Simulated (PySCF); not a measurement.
B(Br)(Et)(OH) (C2H6BBrO), SMILES B(Br)(CC)O. Heavy atoms are numbered as in [B:1]([Br:2])([CH2:3][CH3:4])[OH:10]. Hydrogens are named by the atom that carries them.

Geometry: B3LYP-D3(BJ)/def2-SVP. One conformer was computed; it need not be the lowest.

These are ωB97X/def2-TZVP (PySCF) values and carry that method's errors.

Atomic charges (e), one atom of each kind:

```
atom        Mulliken  meta-Löwdin    IAO
--------  ----------  -----------  -----
B1        (withheld)         0.35   0.36
Br2       (withheld)        -0.17  -0.13
C3 (CH2)       -0.27        -0.32  -0.42
C4 (CH3)       -0.34        -0.31  -0.40
H on C3   (withheld)         0.12   0.15
H on C4   (withheld)         0.11   0.14
O10 (OH)       -0.39        -0.48  -0.52
H on O10        0.34         0.36   0.38
```

Task: Complete the blanks. (An estimate is asked for; the answer gives what the named calculation found.)

Result: 
- B1, Mulliken: 0.19
- Br2, Mulliken: -0.15
- H on C3, Mulliken: 0.12
- H on C4, Mulliken: 0.12

Computed Mayer and Wiberg (Löwdin basis) orders of the bonds:
```
bond    Mayer  Wiberg
------  -----  ------
B1–Br2   1.21    1.90
B1–C3    1.04    1.26
C3–C4    0.95    1.25
B1–O10   1.43    2.06
```
